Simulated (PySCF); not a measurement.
A side-by-side comparison of computed properties.

First species: Ga(NMe3)H3, C3H12GaN.
Z-matrix (Å and degrees, PBE0-D3(BJ)/def2-SVP geometry), rows numbered from 1:
```
Ga
N   1  2.1511
C   2  1.4630  1  108.18
C   2  1.4632  1  108.17  3   119.95
C   2  1.4634  1  108.29  3  -120.07
H   3  1.1054  2  111.05  1  -179.70
H   3  1.0983  2  109.50  1    59.56
H   3  1.0985  2  109.51  1   -59.13
H   4  1.0984  2  109.52  1   -59.27
H   4  1.0983  2  109.52  1    59.48
H   4  1.1055  2  111.02  1  -179.88
H   5  1.0984  2  109.48  1   -59.33
H   5  1.0983  2  109.51  1    59.39
H   5  1.1054  2  111.02  1  -179.93
H   1  1.5859  2   98.66  3    61.14
H   1  1.5856  2   98.67  3   -58.92
H   1  1.5857  2   98.85  3  -179.04
```

Second species: C₃H₁₀BP.
SMILES with atom numbers: `[PH3+:1][BH2-:2][CH:3]1[CH2:4][CH2:5]1` (hydrogens: H6, H7, H8 on P1; H9, H10 on B2; H11 on C3; H12, H13 on C4; H14, H15 on C5)

Levels: PBE0/def2-SVPD for dipole moment, HOMO energy, LUMO energy, HOMO–LUMO gap, static isotropic polarisability and electronic spatial extent ⟨r²⟩ about the centre of nuclear charge; TDDFT PBE0/def2-SVPD for lowest singlet excitation; PBE0-D3(BJ)/def2-SVP for rotational constant A and rotational constant C. Geometries: PBE0-D3(BJ)/def2-SVP. Each species is one conformer at its optimised geometry, gas phase, non-relativistic unless stated. Electronic properties by PySCF.

The conformers computed, where there is a choice (atom-mapped SMILES and torsion angles):
- `[PH3+:1][BH2-:2][CH:3]1[CH2:4][CH2:5]1`: P1–B2–C3–C4 75°

**Question.** Which has the higher HOMO energy?

**Answer.** The second: -7.36 eV against -7.43 eV, a difference of 0.07 eV.

**Question.** Which has the higher static isotropic polarisability?

**Answer.** The first: 81.5 au against 80.6 au, a difference of 0.9 au.

**Question.** Which has the higher dipole moment?

**Answer.** The first: 4.66 D against 3.81 D, a difference of 0.85 D.

**Question.** Which has the higher ⟨r²⟩?

**Answer.** The first: 793 bohr² against 741 bohr², a difference of 52 bohr².

**Question.** Which of the two has the higher rotational constant C, and by how much?

**Answer.** The first: 1.876 GHz against 1.732 GHz, a difference of 0.144 GHz.

**Question.** Which of the two has the higher rotational constant A, and by how much?

**Answer.** The second: 9.670 GHz against 4.595 GHz, a difference of 5.075 GHz.

**Question.** Which of the two has the higher HOMO–LUMO gap, and by how much?

**Answer.** The first: 7.57 eV against 7.49 eV, a difference of 0.08 eV.

On the first: No computed singlet falls in the visible range (750 to 380 nm, 1.65 to 3.26 eV); S1 lies 3.26 eV above its blue end. The 15 singlets span 6.52 to 8.28 eV, and their oscillator strengths add up to 0.82. Relativistic effects, spin–orbit coupling among them, are left out although an element past zinc is present.

On the second: The polarisability is 11.94 Å³ as a volume (1 au = 0.148185 Å³), or 1.68 au for each of the 48 electrons. S1 lies 0.98 eV below the HOMO–LUMO gap; its leading configuration is HOMO→LUMO, weight 0.97.

Wall times with 15 to 17 atoms in the input: TDDFT PBE0/def2-SVPD (2 runs), 11 s to 2.2 min each; PBE0-D3(BJ)/def2-SVP geometry optimisation (2 runs), 20 s to 4.1 min each. They ran on one thread of AMD EPYC 9R45 or Intel Xeon at 2.5 GHz. This isn't a like-for-like benchmark. The hosts were shared, so the times are rough.
